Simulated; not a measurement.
Results of a calculation; reference values are marked as such.
K2.25+, 16.75 electrons, occupied as [Ne] 3s2 3p(up 2.75, down 2) (fractional occupations, a model configuration). Code: a radial shooting solver on a logarithmic mesh with Libxc functionals. Model: non-relativistic Kohn-Sham, PBE, spin-polarised, spherical densities, point nucleus.

Radial electron density D(r) = 4 pi r^2 rho(r):

r (bohr),D(r) (e/bohr),spin D(r)
0.009744,3.746,0.00000997
0.01229,5.409,0.0000448
0.01562,7.704,0.000142
0.0197,10.50,0.000375
0.02504,13.87,0.000949
0.03158,17.26,0.00220
0.04015,20.28,0.00501
0.05063,21.97,0.0106
0.06437,21.80,0.0215
0.08183,19.75,0.0410
0.1032,17.11,0.0704
0.1312,15.73,0.111
0.1654,17.08,0.150
0.2103,20.50,0.168
0.2652,22.74,0.140
0.3372,20.77,0.0648
0.4252,14.80,0.000198
0.5406,8.240,0.0410
0.6872,5.195,0.246
0.8667,5.587,0.522
1.102,6.236,0.671
1.389,5.032,0.565
1.766,2.683,0.309
2.228,0.9574,0.110
2.832,0.2032,0.0227
3.571,0.02563,0.00269
4.54,0.001428,0.000130

D(r) has 3 maxima, at r = 0.0562, 0.272, 1.08 bohr, and minima at 0.132, 0.733 bohr, inside which lie 2.17, 10.37 electrons.

Time and hardware: the run behind this took 0.1 s (wall time) on one thread (processor not recorded).
